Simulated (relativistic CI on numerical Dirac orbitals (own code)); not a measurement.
Rn⁶⁸⁺: computed level list

These numbers are calculated, not measured: Dirac-Coulomb-Breit CI, KLI orbitals optimised for each configuration, a model potential for QED, unscaled Slater integrals (own radial code, finite nucleus).

Configuration list (outside the closed core [Ne]): 3s²3p⁶, 3s²3p⁵3d, 3s3p⁶3d, 3s²3p⁵4s, 3s²3p⁵4p, 3s²3p⁵4d, 3s²3p⁵4f, 3s3p⁶4s, 3p⁶3d², 3p⁵3d³, 3p⁵3d²4s, 3p⁵3d²4p, 3p⁵3d²4d, 3p⁵3d²4f, 3p⁶3d4s, 3p⁵3d4s², 3p⁵3d4s4p, 3p⁵3d4s4d, 3p⁵3d4s4f. Double excitations out of closed p, d and f shells are left out; levels of such configurations are missing from the list, as are those of other unlisted configurations, and high levels can miss mixing partners.

| No. | Configuration | Term | J | E (eV) | % | Lifetime (s) | jj configuration (%) |
| --- | --- | --- | --- | --- | --- | --- | --- |
| 1 | 3s²3p⁶ | ¹S | 0 | 0.00 | 100 |  | closed (100) |
| 2 | 3s²3p⁵3d | ³P° | 0 | 288.91 | 100 |  | 3p3/2^3 3d3/2 (100) |
| 3 | 3s²3p⁵3d | ³P° | 1 | 303.77 | 63 | 6.07e-11 | 3p3/2^3 3d3/2 (98) |
| 4 | 3s²3p⁵3d | ³F° | 3 | 306.99 | 55 | 1.97e-01 | 3p3/2^3 3d3/2 (100) |
| 5 | 3s²3p⁵3d | ³D° | 2 | 312.48 | 53 | 2.60e-04 | 3p3/2^3 3d3/2 (100) |
| 6 | 3s²3p⁵3d | ³F° | 4 | 455.80 | 100 | 5.33e-08 | 3p3/2^3 3d5/2 (100) |
| 7 | 3s²3p⁵3d | ¹D° | 2 | 462.82 | 47 | 4.45e-08 | 3p3/2^3 3d5/2 (100) |
| 8 | 3s²3p⁵3d | ³D° | 3 | 476.31 | 70 | 4.05e-08 | 3p3/2^3 3d5/2 (100) |
| 9 | 3s²3p⁵3d | ¹P° | 1 | 512.42 | 57 | 5.10e-13 | 3p3/2^3 3d5/2 (98) |
| 10 | 3s²3p⁵3d | ³F° | 2 | 1021.89 | 74 | 2.90e-10 | 3p1/2 3p3/2^4 3d3/2 (100) |
| 11 | 3s²3p⁵3d | ³D° | 1 | 1067.43 | 46 | 8.26e-14 | 3p1/2 3p3/2^4 3d3/2 (99) |
| 12 | 3s²3p⁵3d | ³P° | 2 | 1181.60 | 46 | 2.87e-10 | 3p1/2 3p3/2^4 3d5/2 (100) |
| 13 | 3s²3p⁵3d | ³F° | 3 | 1187.69 | 43 | 2.80e-10 | 3p1/2 3p3/2^4 3d5/2 (100) |
| 14 | 3s3p⁶3d | ³D | 1 | 1302.57 | 100 | 5.97e-14 | 3s 3d3/2 (100) |
| 15 | 3s3p⁶3d | ³D | 2 | 1311.33 | 67 | 5.86e-14 | 3s 3d3/2 (99) |
| 16 | 3s3p⁶3d | ³D | 3 | 1459.95 | 100 | 5.92e-14 | 3s 3d5/2 (100) |
| 17 | 3s3p⁶3d | ¹D | 2 | 1477.23 | 67 | 6.02e-14 | 3s 3d5/2 (99) |
| 18 | 3p⁶3d² | ³F | 2 | 2625.10 | 71 |  | 3d3/2^2 (100) |
| 19 | 3p⁶3d² | ³P | 0 | 2656.16 | 66 |  | 3d3/2^2 (100) |
| 20 | 3p⁶3d² | ³F | 3 | 2777.60 | 100 |  | 3d3/2 3d5/2 (100) |
| 21 | 3p⁶3d² | ³P | 2 | 2791.14 | 50 |  | 3d3/2 3d5/2 (100) |
| 22 | 3p⁶3d² | ¹G | 4 | 2794.82 | 74 |  | 3d3/2 3d5/2 (100) |
| 23 | 3p⁶3d² | ³P | 1 | 2797.89 | 100 |  | 3d3/2 3d5/2 (100) |
| 24 | 3p⁵3d³ | ³D° | 2 | 2919.08 | 28 |  | 3p3/2^3 3d3/2^3 (99) |
| 25 | 3p⁵3d³ | ⁵D° | 1 | 2926.94 | 24 |  | 3p3/2^3 3d3/2^3 (97) |
| 26 | 3p⁵3d³ | ³P° | 0 | 2930.80 | 49 |  | 3p3/2^3 3d3/2^3 (99) |
| 27 | 3p⁵3d³ | ³F° | 3 | 2931.64 | 25 |  | 3p3/2^3 3d3/2^3 (99) |
| 28 | 3p⁶3d² | ³F | 4 | 2940.25 | 74 |  | 3d5/2^2 (100) |
| 29 | 3p⁶3d² | ¹D | 2 | 2952.09 | 47 |  | 3d5/2^2 (100) |
| 30 | 3p⁶3d² | ¹S | 0 | 2983.00 | 66 |  | 3d5/2^2 (100) |
| 31 | 3p⁵3d³ | ⁵F° | 3 | 3059.90 | 38 |  | 3p3/2^3 3d3/2^2 3d5/2 (99) |
| 32 | 3p⁵3d³ | ⁵G° | 4 | 3066.89 | 34 |  | 3p3/2^3 3d3/2^2 3d5/2 (99) |
| 33 | 3p⁵3d³ | ⁵S° | 2 | 3069.05 | 25 |  | 3p3/2^3 3d3/2^2 3d5/2 (99) |
| 34 | 3p⁵3d³ | ⁵D° | 2 | 3073.43 | 41 |  | 3p3/2^3 3d3/2^2 3d5/2 (98) |
| 35 | 3p⁵3d³ | ⁵D° | 1 | 3075.06 | 40 |  | 3p3/2^3 3d3/2^2 3d5/2 (99) |
| 36 | 3p⁵3d³ | ³H° | 6 | 3076.41 | 42 |  | 3p3/2^3 3d3/2^2 3d5/2 (100) |
| 37 | 3p⁵3d³ | ³G° | 5 | 3076.72 | 33 |  | 3p3/2^3 3d3/2^2 3d5/2 (99) |
| 38 | 3p⁵3d³ | ³G° | 3 | 3078.30 | 42 |  | 3p3/2^3 3d3/2^2 3d5/2 (99) |
| 39 | 3p⁵3d³ | ⁵D° | 0 | 3078.37 | 40 |  | 3p3/2^3 3d3/2^2 3d5/2 (98) |
| 40 | 3p⁵3d³ | ³F° | 4 | 3079.19 | 28 |  | 3p3/2^3 3d3/2^2 3d5/2 (99) |
| 41 | 3p⁵3d³ | ³G° | 4 | 3086.80 | 37 |  | 3p3/2^3 3d3/2^2 3d5/2 (99) |
| 42 | 3p⁵3d³ | ³D° | 2 | 3089.30 | 33 |  | 3p3/2^3 3d3/2^2 3d5/2 (99) |
| 43 | 3p⁵3d³ | ³S° | 1 | 3090.47 | 32 |  | 3p3/2^3 3d3/2^2 3d5/2 (99) |
| 44 | 3p⁵3d³ | ³G° | 3 | 3090.98 | 26 |  | 3p3/2^3 3d3/2^2 3d5/2 (98) |
| 45 | 3p⁵3d³ | ¹H° | 5 | 3096.35 | 32 |  | 3p3/2^3 3d3/2^2 3d5/2 (99) |
| 46 | 3p⁵3d³ | ³F° | 4 | 3113.19 | 44 |  | 3p3/2^3 3d3/2^2 3d5/2 (98) |
| 47 | 3p⁵3d³ | ³P° | 2 | 3118.23 | 28 |  | 3p3/2^3 3d3/2^2 3d5/2 (98) |
| 48 | 3p⁵3d³ | ³D° | 1 | 3127.85 | 44 |  | 3p3/2^3 3d3/2^2 3d5/2 (97) |
| 49 | 3p⁵3d³ | ³G° | 3 | 3128.69 | 40 |  | 3p3/2^3 3d3/2^2 3d5/2 (97) |
| 50 | 3p⁵3d³ | ³F° | 2 | 3131.43 | 48 |  | 3p3/2^3 3d3/2^2 3d5/2 (99) |
| 51 | 3p⁵3d³ | ³D° | 3 | 3133.01 | 30 |  | 3p3/2^3 3d3/2^2 3d5/2 (98) |
| 52 | 3p⁵3d³ | ³D° | 1 | 3165.14 | 39 |  | 3p3/2^3 3d3/2^2 3d5/2 (97) |
| 53 | 3p⁵3d³ | ⁵F° | 4 | 3215.38 | 33 |  | 3p3/2^3 3d3/2 3d5/2^2 (99) |
| 54 | 3p⁵3d³ | ⁵G° | 5 | 3220.61 | 47 |  | 3p3/2^3 3d3/2 3d5/2^2 (99) |
| 55 | 3p⁵3d³ | ³D° | 2 | 3224.17 | 31 |  | 3p3/2^3 3d3/2 3d5/2^2 (100) |
| 56 | 3p⁵3d³ | ⁵G° | 6 | 3225.03 | 49 |  | 3p3/2^3 3d3/2 3d5/2^2 (99) |
| 57 | 3p⁵3d³ | ³I° | 7 | 3233.30 | 100 |  | 3p3/2^3 3d3/2 3d5/2^2 (100) |
| 58 | 3p⁵3d³ | ³G° | 3 | 3234.81 | 24 |  | 3p3/2^3 3d3/2 3d5/2^2 (99) |
| 59 | 3p⁵3d³ | ³G° | 5 | 3234.85 | 35 |  | 3p3/2^3 3d3/2 3d5/2^2 (99) |
| 60 | 3p⁵3d³ | ³F° | 4 | 3236.13 | 30 |  | 3p3/2^3 3d3/2 3d5/2^2 (99) |
| 61 | 3p⁵3d³ | ³P° | 1 | 3236.21 | 61 |  | 3p3/2^3 3d3/2 3d5/2^2 (99) |
| 62 | 3p⁵3d³ | ³D° | 2 | 3236.74 | 32 |  | 3p3/2^3 3d3/2 3d5/2^2 (99) |
| 63 | 3p⁵3d³ | ³D° | 3 | 3243.28 | 40 |  | 3p3/2^3 3d3/2 3d5/2^2 (98) |
| 64 | 3p⁵3d³ | ³F° | 4 | 3248.12 | 44 |  | 3p3/2^3 3d3/2 3d5/2^2 (99) |
| 65 | 3p⁵3d³ | ³H° | 6 | 3249.07 | 69 |  | 3p3/2^3 3d3/2 3d5/2^2 (100) |
| 66 | 3p⁵3d³ | ³F° | 3 | 3250.44 | 44 |  | 3p3/2^3 3d3/2 3d5/2^2 (98) |
| 67 | 3p⁵3d³ | ³G° | 5 | 3251.31 | 68 |  | 3p3/2^3 3d3/2 3d5/2^2 (100) |
| 68 | 3p⁵3d³ | ³D° | 1 | 3251.70 | 54 |  | 3p3/2^3 3d3/2 3d5/2^2 (100) |
| 69 | 3p⁵3d³ | ¹G° | 4 | 3251.79 | 35 |  | 3p3/2^3 3d3/2 3d5/2^2 (99) |
| 70 | 3p⁵3d³ | ³P° | 0 | 3258.90 | 76 |  | 3p3/2^3 3d3/2 3d5/2^2 (99) |

Energies count from the lowest computed level; ° marks odd parity; lifetimes are radiative, by E1, M1, E2, M2, E3 decay to levels of this space only; some are left blank where a channel outside the calculation adds to the decay or the decay crosses a small, uncertain gap. Filled j subshells are mostly left out of the jj labels.

The mean weight of the leading LS term, summed over parents, in these 70 levels is 52 %, and that of the leading jj configuration (from the same eigenvectors) 99 %, so jj coupling describes them better and the LS labels are nominal.

At this charge energies of transitions that change n are usually good to better than 1 %, and those within a shell (Δn = 0) to a few per cent.

LS names give the leading component of a level, which can be under half, so a name can repeat, a term be missing and a line seem to break the LS rules.

The calculation behind this took 1.1 s (wall time) on one thread of Intel Xeon 6975P-C (Granite Rapids). The host was shared with other jobs.
